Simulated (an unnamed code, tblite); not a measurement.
Forces on [closo-1-(OMe)B7H6]2- (CH₉B₇O²⁻) at its PBE-D4/def2-SVPD geometry. The state is a singlet with charge -2.

The xTB rows come from tblite. A multiply charged anion in the gas phase is held together partly by the finite basis. At ωB97X-V/def2-TZVPD the highest occupied level of the charge -2 singlet lies above zero (up to 0.24 eV). The electron is either unbound and held by the finite basis, or the level is raised by self-interaction error.

GFN1-xTB (tblite), largest force 1.89 eV/Å:

```xyz
18
positions Å, forces eV/Å
B    -0.039    1.356    0.321    0.343    0.499    0.317
B    -0.923    0.120    1.024   -0.094   -0.119    0.664
B     0.274   -0.347   -0.288    0.639   -0.490   -0.064
B    -0.923   -0.266   -1.650   -0.067   -0.302   -0.610
B    -1.477   -0.878   -0.195   -0.407   -0.564    0.142
B    -1.636    0.923   -0.455   -1.576    1.033   -0.172
B    -0.045    1.123   -1.332    0.324    0.458   -0.434
H     0.508    2.279    0.926   -0.155   -0.228   -0.163
H    -1.133   -0.015    2.229    0.037    0.041   -0.314
O     1.493   -1.158   -0.177    0.639   -0.293    0.304
C     2.185   -1.015    1.020    0.111    0.020    0.186
H     2.522    0.041    1.197   -0.051   -0.405   -0.120
H     3.090   -1.673    1.008   -0.301    0.271    0.101
H     1.562   -1.292    1.911    0.251    0.014   -0.344
H    -1.137   -0.745   -2.763    0.058    0.132    0.304
H    -2.164   -1.889   -0.052    0.166    0.280   -0.041
H    -2.659    1.600   -0.554    0.248   -0.164    0.024
H     0.503    1.837   -2.170   -0.163   -0.181    0.220
```

GFN2-xTB (tblite), largest force 1.82 eV/Å:

```
B -0.517 -0.845 -0.589
B 0.170 0.113 -1.138
B -1.229 0.816 -0.112
B 0.245 0.371 0.967
B 0.574 0.884 -0.066
B 0.341 -0.235 0.011
B -0.461 -0.566 0.761
H 0.119 0.202 0.132
H -0.046 -0.030 0.265
O 1.493 -0.616 0.845
C -0.254 0.011 -0.316
H -0.117 -0.400 -0.123
H -0.206 0.177 0.053
H 0.218 0.065 -0.372
H -0.040 -0.068 -0.171
H -0.141 -0.167 0.026
H -0.227 0.149 -0.024
H 0.078 0.139 -0.148
```

ωB97X-V/def2-TZVPD (unnamed code), largest force 0.49 eV/Å:

```
B -0.068 -0.080 -0.069
B 0.001 0.017 -0.125
B 0.058 -0.021 0.044
B 0.015 0.046 0.099
B 0.062 0.098 -0.008
B -0.192 0.128 -0.021
B -0.053 -0.061 0.083
H -0.122 -0.217 -0.140
H 0.053 0.028 -0.278
O 0.051 0.037 0.139
C 0.134 0.102 0.372
H -0.147 -0.456 -0.121
H -0.362 0.253 -0.014
H 0.251 0.095 -0.416
H 0.053 0.113 0.266
H 0.165 0.240 -0.036
H 0.230 -0.151 0.025
H -0.130 -0.172 0.199
```

Wall times with 18 atoms in the input: wB97X-V/def2-TZVPD single point in the unnamed code, 49 s on 4 threads, on Intel Xeon Platinum 8259CL. Time covers all that its run computed. The hosts were shared with other jobs. The unnamed code was a development build.
